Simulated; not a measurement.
Problem. The californium ion Cf4+ is in [Rn] 5f8. Calculated with a radial shooting solver on a logarithmic mesh with Libxc functionals: scalar-relativistic Kohn-Sham, r2SCAN, spin-polarised, spherical densities, finite nucleus; meta-GGA in the generalised Kohn-Sham scheme; Fermi nuclear charge, rms radius of each element as measured or else 0.836 A^(1/3) + 0.57 fm. Open shells are filled with parallel spins first. One electron is removed from 5f, 6s, 6p, 5d in turn, with full relaxation. Which removal costs least, and what does each cost?

Solution. 5f 53.970 eV; 6p 71.033 eV; 6s 105.88 eV; 5d 182.37 eV. The 5f electron leaves first.

Cost: 5 timed runs behind this took 0.62 to 0.63 s of wall time each (median 0.62 s), on one thread (processor not recorded).
